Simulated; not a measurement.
The numbers below are computed, except where a source is named.
Problem. Orbital eigenvalues (eV) of neutral nobelium, [Rn] 5f14 7s2, of relativity; Dirac values are averaged over j with weights 2j + 1. Spin-unpolarised spherical Kohn-Sham, BLYP, point nucleus unless stated (finite: rms radius 5.8989 fm), a radial shooting solver on a logarithmic mesh with Libxc functionals. A level marked "c x" has the speed of light scaled by that factor.

shell  non-rel.
3d      -4811.5
4s      -1514.4
4p      -1360.7
4d      -1072.7
4f      -668.96
5s      -326.50
5p      -263.10
5d      -150.06
6s      -40.142
6p      -23.305
5f      -15.449
7s      -3.2333

Give the values at the level "Dirac, finite nucleus".

Solution. 
shell  Dirac, finite nucleus  change of magnitude (%)
3d                   -4786.7                    -0.52
4s                   -2034.7                   +34.36
4p                   -1558.1                   +14.51
4d                   -1064.3                    -0.78
4f                   -615.10                    -8.05
5s                   -469.08                   +43.67
5p                   -312.76                   +18.88
5d                   -145.56                    -3.00
6s                   -63.035                   +57.03
6p                   -27.443                   +17.76
5f                   -5.3932                   -65.09
7s                   -4.0688                   +25.84

Of two timed runs behind this, the shorter needed 0.15 s of wall time and the longer 0.24 s, on one thread (processor not recorded).
